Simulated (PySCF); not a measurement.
Geometry (Å), atoms numbered from 1 in this order:
```xyz
13

Al    0.660    0.857   -1.747
Te    0.580    0.781    0.967
C     0.974   -1.329    0.914
C    -1.552    0.555    0.866
H     0.460   -1.722    0.027
H     0.611   -1.790    1.841
H     2.059   -1.459    0.819
H    -1.757   -0.093    0.005
H    -1.920    0.128    1.806
H    -1.979    1.552    0.701
F     2.262    0.616   -2.129
F    -0.023    2.332   -2.108
F    -0.346   -0.478   -1.940
```

Geometry: PBE0-D3(BJ)/def2-SVP; GIAO shifts from PySCF 2.14.0 with density-fitted response routines, gas phase, scalar relativity only through the core potential, averaged over equivalent atoms.

At PBE0/pcSseg-1 (pcSseg-2 on Al, def2-TZVP on Te) (208 basis functions, 70 s wall time on 1 thread of an Intel Xeon, shared host):
| atoms | δ (ppm) |
| --- | --- |
| Al1 | 72.1 |
| C3/C4 | 7.9 |
| H5/H6/H7/H8/H9/H10 | 1.96 |
| F11/F12/F13 | -179.6 |

Referencing at the same level of theory: ²⁷Al (σref 576.18) vs [Al(H2O)6]3+; TMS for ¹³C (σref 184.41) and ¹H (σref 31.27); ¹⁹F (σref 177.25) against CFCl3.

Predict the values at PBE/pcSseg-1 (pcSseg-2 on Al, def2-TZVP on Te) on the same geometry.

Answers


```csv
atoms,"δ at PBE/pcSseg-1 (pcSseg-2 on Al, def2-TZVP on Te)",change
Al1,72.0,-0.1
C3/C4,9.7,+1.8
H5/H6/H7/H8/H9/H10,1.96,+0.00
F11/F12/F13,-195.3,-15.7
```

References, each an isolated molecule treated in the same way: ²⁷Al (σ = 560.82 ppm) vs [Al(H2O)6]3+; ¹³C (σ = 180.03 ppm), ¹H (σ = 31.20 ppm) vs TMS; ¹⁹F (σ = 144.73 ppm) against CFCl3.

The largest change is at F11/F12/F13 (fluorine bonded to Al). Cost: 208 basis functions, 59 s wall time on 1 thread of an Intel Xeon, shared host.

Te is described by an effective core potential, so it has no shielding of its own here; spin–orbit effects on the atoms bonded to it, which can be large, are absent, and the values of these neighbours are rough. The averaged F atoms aren't alike in the static structure (σ from 350 to 369 ppm); the average presumes fast exchange among these sites. Unscaled 19F shifts against computed CFCl3 carry errors that often reach 10 to 50 ppm.
